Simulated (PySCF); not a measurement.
Bonds: Zr1-C2 2.481 Å, Zr1-C3 2.491 Å, Zr1-C4 2.487 Å, Zr1-C5 2.489 Å, Zr1-C6 2.490 Å, Zr1-Br12 2.500 Å, Zr1-Br13 2.498 Å, Zr1-Br14 2.497 Å, C2-C3 1.417 Å, C2-C6 1.418 Å, C3-C4 1.415 Å, C4-C5 1.419 Å, C5-C6 1.414 Å. C2 carries H7; C3 carries H8; C4 carries H9; C5 carries H10; C6 carries H11.

Geometry: PBE0-D3(BJ)/def2-SVP; GIAO absolute shieldings from PySCF 2.14, gas phase, scalar relativity only through the core potential, averaged over equivalent atoms.

At B3LYP/pcSseg-1 (def2-TZVP on Zr) (273 basis functions, 90 s wall time on 1 thread of an Arm Neoverse V2, shared host):
| atoms | σ (ppm) |
| --- | --- |
| C2/C3/C4/C5/C6 | 57.3 |
| H7/H8/H9/H10/H11 | 24.71 |
| Br12/Br13/Br14 | 1596.9 |

Predict the values at PBE0/pcSseg-1 (def2-TZVP on Zr) on the same geometry.

## Answers


| atoms | σ at PBE0/pcSseg-1 (def2-TZVP on Zr) | change |
| --- | --- | --- |
| C2/C3/C4/C5/C6 | 63.1 | +5.8 |
| H7/H8/H9/H10/H11 | 24.46 | -0.25 |
| Br12/Br13/Br14 | 1663.6 | +66.7 |

The largest change is at Br12/Br13/Br14 (bromine bonded to Zr). Cost: 273 basis functions, 120 s wall time on 1 thread of an Arm Neoverse V2, shared host.

Zr is described by an effective core potential, so it has no shielding of its own here; spin–orbit effects on the atoms bonded to it, which can be large, are absent, and the values of these neighbours are rough. Relativistic effects, spin–orbit coupling among them, are left out; they matter for Br and for the light atoms bonded to it. The averaged Br atoms aren't alike in the static structure (σ from 1580 to 1613 ppm); the average presumes fast exchange among these sites.
